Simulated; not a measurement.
Species: C₅H₁₅InN₂, SMILES `C[N](C)[In]([CH3])[N](C)C` (C–N–In–N torsion 13°, N–In–N–C torsion 11°) (charge 0, multiplicity 1).

Problem. Give a relaxed geometry from B3LYP-D3(BJ)/def2-SVP.

Solution. One answer among several that fit: the end point of this relaxation, one of several conformers (outside a Z-matrix the atoms follow the SMILES, hydrogens last).
Cartesian coordinates (Å) in one orientation:
```xyz
23

C     -1.848    -1.691     0.617
N     -1.749    -0.364     0.062
C     -3.024     0.172    -0.350
In    -0.018     0.720    -0.160
C     -0.052     2.841    -0.612
N      1.759    -0.287     0.061
C      1.918    -1.718     0.136
C      3.005     0.429     0.198
H     -0.877    -2.045     0.992
H     -2.558    -1.727     1.472
H     -2.212    -2.439    -0.122
H     -3.752     0.215     0.490
H     -3.503    -0.437    -1.148
H     -2.921     1.197    -0.743
H      0.834     3.113    -1.202
H     -0.048     3.417     0.325
H     -0.959     3.092    -1.180
H      0.969    -2.239    -0.056
H      2.649    -2.089    -0.615
H      2.290    -2.059     1.128
H      3.747     0.126    -0.573
H      2.856     1.516     0.096
H      3.491     0.257     1.183
```
